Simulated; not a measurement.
Reaction (hydrogenolysis of a C–S bond): `CSC(=N)BO` + H₂ → `N=CBO` + CH₃SH

Calculated with an electronic-structure code (gas phase, PBE0-D4/def2-TZVP geometries, no zero-point term in ΔE). CCSD(T)/CBS is the MP2 limit (def2-TZVPP, def2-QZVPP) plus CCSD(T) − MP2 in def2-TZVPP, frozen cores. This one scheme is used for every species. Functionals use def2-TZVPP. B3LYP here is the variant with VWN-RPA as its local correlation; programs differ in this. HSE06 is defined as in plane-wave codes. One conformer a species, not always the lowest.

`CSC(=N)BO`:

Cartesian coordinates in Å:
```
C -1.442 0.019 -1.493
S 0.001 -1.031 -1.258
C 0.738 -0.455 0.220
N 1.801 -0.979 0.694
B 0.180 0.753 1.112
O 0.908 1.017 2.199
H -1.162 1.064 -1.618
H -1.906 -0.335 -2.415
H -2.154 -0.087 -0.677
H 2.177 -1.752 0.145
H -0.795 1.402 0.884
H 1.654 0.385 2.207
```

H₂:

Z-matrix (Å, degrees):
```
H
H 1 0.746
```

`N=CBO`:

Z-matrix (Å, degrees):
```
C
B 1 1.592
N 1 1.273 2 115.3
H 1 1.097 2 122.9 3 -180.0
O 2 1.339 1 115.9 3 -0.0
H 2 1.196 1 124.6 3 180.0
H 3 1.020 1 113.2 2 -180.0
H 5 0.974 2 108.2 1 0.0
```

CH₃SH:

Cartesian coordinates in Å:
```
C -0.119 0.415 0.234
S 0.634 -0.567 -1.082
H -1.199 0.280 0.265
H 0.094 1.457 -0.006
H 0.319 0.186 1.205
H 0.272 -1.772 -0.617
```

| level | ΔE (kJ/mol) | difference from CCSD(T)/CBS |
| --- | --- | --- |
| LDA (SPW92) | 4.5 | 28.4 |
| PBE-D4 | -2.8 | 21.1 |
| revPBE-D4 | 2.7 | 26.6 |
| BLYP-D4 | -6.8 | 17.1 |
| r2SCAN-D4 | -6.2 | 17.7 |
| B97M-V | -17.9 | 6.0 |
| B3LYP-D4 | -18.2 | 5.7 |
| r2SCANh-D4 | -10.9 | 13.0 |
| r2SCAN0-D4 | -17.2 | 6.7 |
| HSE06-D4 | -15.8 | 8.1 |
| BHLYP-D4 | -31.9 | -8.0 |
| CAM-B3LYP-D4 | -27.2 | -3.3 |
| ωB97X-V | -25.9 | -2.0 |
| ωB97M-V | -25.2 | -1.3 |
| B2PLYP | -26.9 | -3.0 |
| PBE-QIDH | -23.1 | 0.8 |
| PBE | -12.1 | 11.8 |
| revPBE | -19.3 | 4.6 |
| BLYP | -25.9 | -2.0 |
| PBE0 | -24.0 | -0.1 |
| B3LYP | -33.0 | -9.1 |
| r2SCANh | -13.7 | 10.2 |
| HSE06 | -23.5 | 0.4 |
| BHLYP | -44.0 | -20.1 |
| CAM-B3LYP | -35.7 | -11.8 |
| LC-ωPBE | -32.7 | -8.8 |
| RPA@PBE/def2-TZVPP | -30.2 | -6.3 |
| MP2/def2-SVP | -24.6 | -0.7 |
| CCSD/def2-SVP | -44.1 | -20.2 |
| CCSD(T)/def2-SVP | -34.9 | -11.0 |
| HF/def2-TZVPP | -67.4 | -43.5 |
| MP2/def2-TZVPP | -15.1 | 8.8 |
| SCS-MP2/def2-TZVPP | -26.7 | -2.8 |
| CCSD/def2-TZVPP | -38.1 | -14.2 |
| CCSD(T)/def2-TZVPP | -27.1 | -3.2 |
| HF/def2-QZVPP | -67.7 | -43.8 |
| MP2/def2-QZVPP | -13.3 | 10.6 |
| SCS-MP2/def2-QZVPP | -25.2 | -1.3 |
| HF/CBS(def2) | -67.7 | -43.8 |
| MP2/CBS(def2) | -11.9 | 12.0 |
| CCSD(T)/CBS | -23.9 | 0 |

Question: What do rigid-rotor, harmonic-oscillator terms from PBE0-D4/def2-TZVP frequencies (298.15 K, 1 bar) make of the CCSD(T)/CBS value? (An estimate is asked.)

Answer: The calculation gave: ΔZPE = +17.5 kJ/mol, ΔH = -10.9 kJ/mol, ΔS = 48 J/(mol·K), ΔG = -25.2 kJ/mol.

Largest T1 diagnostic among the species: 0.015.

At CCSD(T), def2-SVP lies −11.0 kJ/mol from the extrapolated value and def2-TZVPP −3.2 kJ/mol. Leaving LDA and LC-ωPBE aside and taking each functional with its dispersion term where it has one, the values spread over 34.6 kJ/mol, from BHLYP-D4 to revPBE-D4. LDA lies +16.6 kJ/mol from PBE without D4.

CCSD(T)/CBS has its own doubt, a few kJ/mol and more with outer-core shells, so smaller differences from it don't rank the levels.

Wall-clock times of runs on species here (2 to 12 atoms): BLYP-D4/def2-TZVPP single point (4 runs), 0.1 to 2.2 s each; PBE-D4/def2-TZVPP single point (4 runs), 0.1 to 2.9 s each; LC-wPBE/def2-TZVPP single point (3 runs), 0.4 to 4.9 s each; r2SCAN-D4/def2-TZVPP single point (4 runs), 0.2 to 4.2 s each; CCSD(T)/def2-QZVPP single point (2 runs), 0.15 to 14 s each; PBE0-D4/def2-TZVP vibrational analysis (4 runs), 0.15 s to 3.8 min each. They ran on 2 to 4 threads of various Arm Neoverse and Intel Xeon processors (where recorded). Some hosts were shared, and the program was a development build.
